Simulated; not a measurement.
Consider the substitution at a C–B bond: `OB([SiH3])C(F)Cl` + HCl → `FC(Cl)Cl` + `OB[SiH3]`.

Isolated molecules relaxed with PBE0-D4/def2-TZVP; ΔE leaves out vibrations. CCSD(T)/CBS is the MP2 limit (def2-TZVPP, def2-QZVPP) plus CCSD(T) − MP2 in def2-TZVPP, frozen cores. This one scheme is used for every species. DFT in def2-TZVPP. B3LYP here is the variant with VWN-RPA as its local correlation; programs differ in this. Each species was taken in one conformer, which may not be the lowest.

| level | ΔE (eV) |
| --- | --- |
| ωB97M-V | 0.72 |
| PBE | 0.63 |
| PBE0 | 0.67 |
| B3LYP | 0.65 |
| MP2/def2-TZVPP | 0.73 |
| SCS-MP2/def2-TZVPP | 0.70 |
| CCSD/def2-TZVPP | 0.76 |
| HF/CBS(def2) | 0.67 |

Q: What does CCSD(T)/CBS give? (Estimate.)

A: the program gave: +0.73 eV. The listed levels differ from it by -0.01, -0.10, -0.06, -0.08, 0.00, -0.03, 0.03, -0.06 eV.

Largest T1 diagnostic among the species: 0.014.

From PBE to PBE0 (25 % exact exchange), in def2-TZVPP and without D4, ΔE moves by +0.04 eV. The D4 term adds +0.08 eV with B3LYP and +0.05 eV with PBE0; it sums over pairs of atoms, weighted by their polarisabilities, and B3LYP, whose exchange is more repulsive, gets the larger term. In def2-TZVPP, CCSD(T) changes the Hartree–Fock value by +0.07 eV (the triples alone add −0.00 eV) and MP2 changes it by +0.05 eV.

CCSD(T)/CBS has its own doubt, a few kJ/mol and more with outer-core shells, so smaller differences from it don't rank the levels.

Wall-clock times of runs on species here (2 to 11 atoms): CCSD(T)/def2-QZVPP single point, 0.95 s on 2 threads; B97M-V/def2-TZVPP single point (3 runs), 0.7 to 7 s each on 2 threads; CCSD(T)/def2-TZVPP single point (4 runs), 0.25 s to 4.5 min each on 2 to 4 threads; PBE0-D4/def2-TZVP vibrational analysis (3 runs), 1.5 to 57 s each on 2 threads. They ran on Arm Neoverse V1 or Arm Neoverse V2 (where recorded). Some hosts were shared with other jobs. The program was a development build.
